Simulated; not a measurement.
`C[CH2][AlH][CH3]` + `N=C=O` → `[CH3][AlH][N]=C=O` + ethane at 298.15 K and 1 bar (ligand exchange at the Al–C bond).

Program: an electronic-structure code. Geometries: PBE0-D4/def2-TZVP. ΔE: electronic, gas phase. CCSD(T)/CBS is the MP2 limit (def2-TZVPP, def2-QZVPP) plus CCSD(T) − MP2 in def2-TZVPP, frozen cores. This one scheme is used for every species. Each species was taken in one conformer, which may not be the lowest.

| species | CCSD(T)/CBS energy (Eh) | H − E (kJ/mol) | S (J/(mol·K)) |
| --- | --- | --- | --- |
| `C[CH2][AlH][CH3]` | -361.58986 | 301.2 | 358.6 |
| `N=C=O` | -168.51995 | 67.5 | 238.3 |
| `[CH3][AlH][N]=C=O` | -450.45557 | 168.2 | 367.1 |
| `CC` | -79.71954 | 207.7 | 227.7 |

H − E and S are ideal-gas, rigid-rotor, harmonic terms from PBE0-D4/def2-TZVP, for one conformer and one mirror image of each species. 1 Eh = 2625.50 kJ/mol, R = 8.31446 J/(mol·K).

Problem. By hand: ΔE, ΔH, ΔS and ΔG.

Solution. ΔE = (-450.45557) + (-79.71954) − (-361.58986) − (-168.51995) = -0.06530 Eh = -171.4 kJ/mol. Δ(H − E) = 168.2 + 207.7 − 301.2 − 67.5 = 7.2, so ΔH = -164.2 kJ/mol. ΔS = 367.1 + 227.7 − 358.6 − 238.3 = -2.1 J/(mol·K). ΔG = -164.2 − 298.15 × (-2.1)/1000 = -163.6 kJ/mol.

Problem. By hand: the equilibrium constant, and the temperature at which ΔG would vanish if ΔH and ΔS stayed fixed.

Solution. log₁₀ K = −ΔG/(RT ln 10) = 28.7. ΔG = 0 at ΔH/ΔS = 78190 K, far beyond where these terms or the molecules hold.

The number of gas molecules stays the same, so ΔS is small and ΔH decides. A doubt of 5 kJ/mol in ΔE shifts log₁₀ K by 0.9 here. Other conformers and mirror images would add mixing entropy, several J/(mol·K) or more a flexible species. Modes under 60 cm⁻¹, often nearly free rotors, make the harmonic entropy too high. These are equilibria of isolated gas molecules and say nothing of rates. Largest T1 diagnostic: 0.018 (customary marks: 0.02 for closed shells, 0.045 for open ones).

Wall times of runs on species here (4 to 13 atoms): PBE0-D4/def2-TZVPP single point (4 runs), 0.65 to 2 s each on 2 to 4 threads; MP2/def2-QZVPP single point (2 runs), 13 to 16 s each on 2 to 4 threads; CCSD(T)/def2-TZVPP single point (4 runs), 3.2 to 52 s each on 2 to 4 threads; CCSD(T)/def2-QZVPP single point (2 runs), 28 s to 4.8 min each on 2 threads. The processor was Intel Xeon at 2.8 GHz (where recorded). Some hosts were shared, so the times are rough. The program was a development build.
